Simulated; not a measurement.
Reactions of `[SiH3][AsH2]`.

Computed with an electronic-structure code on PBE0-D4/def2-TZVP structures; ΔE is electronic, products minus reactants. CBS: MP2 limit from def2 TZ/QZ plus the TZ coupled-cluster correction, frozen cores. This one scheme is used for every species, atoms too. No spin–orbit coupling; open shells (•) take unrestricted orbitals. Spin–orbit coupling would lower the free atoms: a little for Si. def2 core potentials past Kr. Bonds to As, Sn, Te are less sure, by a few kJ/mol each and by 10 to 20 or more in all where they break to atoms, as the def2 sets lack core-valence functions. Scalar relativity is left out up to krypton. Each species was taken in one conformer, which may not be the lowest.

Task: Order these by ΔE at CCSD(T)/CBS, lowest first. (Best estimate.)
A. `[SiH3][AsH2]` → As• + 5 H• + Si•
B. `[SiH3][AsH2]` + H₂ → `[AsH3]` + SiH₄
C. `[SiH3][AsH2]` → `[AsH3]` + `[SiH2]`
D. `[SiH3][AsH2]` + `[BH2][SnH2][CH3]` → `[BH2][SnH]([CH3])[SiH3]` + `[AsH3]`
E. `[SiH3][AsH2]` + `O=C[TeH]` → `O=C[Te][SiH3]` + `[AsH3]`

Result: E (-0.32 eV), D (-0.05 eV), B (+0.11 eV), C (+2.76 eV), A (+19.05 eV).

Largest T1 diagnostic: 0.016, for `O=C[TeH]`.

Wall-clock times of runs on species here (2 to 13 atoms): PBE0-D4/def2-TZVP relaxation (9 runs), 0.15 to 25 s each; PBE0-D4/def2-TZVP vibrational analysis (7 runs), 0.15 s to 2.4 min each. They ran on 2 to 4 threads of various Arm Neoverse and Intel Xeon processors (where recorded). Some hosts were shared, so the times are rough. The program was a development build.
